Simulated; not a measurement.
All-electron atom: Am IV in [Rn] 5f6.

All-electron calculation, scalar-relativistic Kohn-Sham, PBEsol, spin-polarised, spherical densities, finite nucleus; open shells are filled with parallel spins first (spin-orbit coupling, left out, can overturn this in heavy ions); Fermi nuclear charge, rms radius 5.9048 fm. Program: a radial shooting solver on a logarithmic mesh with Libxc functionals.

Energy parts (hartree):
| part | energy |
|---|---|
| total | -30357.5415 |
| kinetic | 36142.2501 |
| electron-nucleus | -77168.6622 |
| Hartree | 11161.2268 |
| exchange-correlation | -492.3562 |

Orbitals (lengths in bohr, moments of r in powers of bohr; r(max) is where P^2 peaks):
| orbital | occ. | eigenvalue (hartree) | r(max) | <1/r> | <r^2> |
|---|---|---|---|---|---|
| 1s up | 1 | -4607.917 | 0.007666 | 129.9 | 0.0002391 |
| 1s down | 1 | -4607.917 | 0.007666 | 129.9 | 0.0002391 |
| 2s up | 1 | -873.2017 | 0.04597 | 30.66 | 0.003555 |
| 2s down | 1 | -873.2008 | 0.04597 | 30.66 | 0.003555 |
| 2p up | 3 | -717.8846 | 0.03962 | 25.17 | 0.003232 |
| 2p down | 3 | -717.8838 | 0.03962 | 25.17 | 0.003232 |
| 3s up | 1 | -223.5123 | 0.1304 | 11.27 | 0.02277 |
| 3s down | 1 | -223.4877 | 0.1304 | 11.27 | 0.02277 |
| 3p up | 3 | -180.7095 | 0.1339 | 9.736 | 0.02472 |
| 3p down | 3 | -180.6838 | 0.1339 | 9.737 | 0.02471 |
| 3d up | 5 | -145.2425 | 0.1096 | 8.999 | 0.02064 |
| 3d down | 5 | -145.2222 | 0.1096 | 8.999 | 0.02063 |
| 4s up | 1 | -58.73701 | 0.2897 | 4.931 | 0.1044 |
| 4s down | 1 | -58.72034 | 0.2897 | 4.931 | 0.1044 |
| 4p up | 3 | -44.76316 | 0.3111 | 4.304 | 0.1228 |
| 4p down | 3 | -44.74870 | 0.3111 | 4.303 | 0.1228 |
| 4d up | 5 | -31.29052 | 0.3138 | 3.887 | 0.1334 |
| 4d down | 5 | -31.27455 | 0.3139 | 3.887 | 0.1334 |
| 4f up | 7 | -17.24323 | 0.2707 | 3.548 | 0.1301 |
| 4f down | 7 | -17.21885 | 0.2708 | 3.548 | 0.1299 |
| 5s up | 1 | -14.01808 | 0.5970 | 2.248 | 0.4389 |
| 5s down | 1 | -13.93812 | 0.5962 | 2.255 | 0.4369 |
| 5p up | 3 | -9.62902 | 0.6649 | 1.930 | 0.5608 |
| 5p down | 3 | -9.52542 | 0.6636 | 1.938 | 0.5576 |
| 5d up | 5 | -5.16539 | 0.7475 | 1.610 | 0.7702 |
| 5d down | 5 | -5.03976 | 0.7450 | 1.618 | 0.7660 |
| 5f up | 6 | -1.13641 | 0.9484 | 1.071 | 1.826 |
| 5f down | 0 | -1.00974 | 0.9465 | 1.054 | 1.948 |
| 6s up | 1 | -2.90235 | 1.257 | 0.9689 | 2.077 |
| 6s down | 1 | -2.77972 | 1.262 | 0.9583 | 2.117 |
| 6p up | 3 | -1.82886 | 1.501 | 0.7741 | 3.117 |
| 6p down | 3 | -1.73649 | 1.516 | 0.7587 | 3.225 |

The highest occupied level is 5f up at -30.923 eV. For comparison, the ionisation energy in NIST's Atomic Spectra Database is 36.8 eV (semi-empirical). In exact Kohn-Sham theory the highest level is minus the ionisation energy, but local and semilocal functionals leave it too shallow, through self-interaction and a potential that decays too fast; potentials with the right tail come closer. The electron density at the nucleus is 8.74e+06 e/bohr^3 (large components only). Spin moment in Bohr magnetons: 6.

Time and hardware: the run behind this needed 0.32 s of wall time on one thread (processor not recorded).
